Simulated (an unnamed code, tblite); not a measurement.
Cost and result up the ladder for Cu(NCMe)(SMe) (C₃H₆CuNS) (12 atoms). Total charge 0; singlet. Geometry: r2SCAN-D4/def2-SVP.

```xyz
12

Cu    0.712   -0.385   -0.770
N    -0.106    1.108   -0.136
C    -0.633    2.065    0.273
C    -1.284    3.255    0.775
H    -1.071    4.106    0.110
H    -0.918    3.497    1.785
H    -2.374    3.106    0.818
S     1.705   -2.090   -1.566
C     1.081   -3.438   -0.484
H     1.355   -3.287    0.571
H     1.544   -4.378   -0.822
H    -0.012   -3.558   -0.554
```

The unnamed code on 4 threads of Arm Neoverse V2 on a shared host; xTB runs through tblite. Times are rough, summed over both states, and most runs start from the orbitals of an earlier one. PBE0-D4/def2-TZVP serves as the yardstick here, not as an exact answer. The other state is a triplet.

The xTB rows come from tblite.

xTB has no spin-polarisation term.

```tsv
level	functions	wall time	vertical triplet (eV)	difference from PBE0-D4/def2-TZVP (eV)
GFN1-xTB	46	–	3.55	-0.14
GFN2-xTB	40	–	3.35	-0.34
PBE-D4/def2-TZVP	242	8.7 s	3.38	-0.31
PBE0-D4/def2-TZVP	242	33 s	3.68	0.00
r2SCAN-D4/def2-TZVP	242	38 s	3.44	-0.24
```
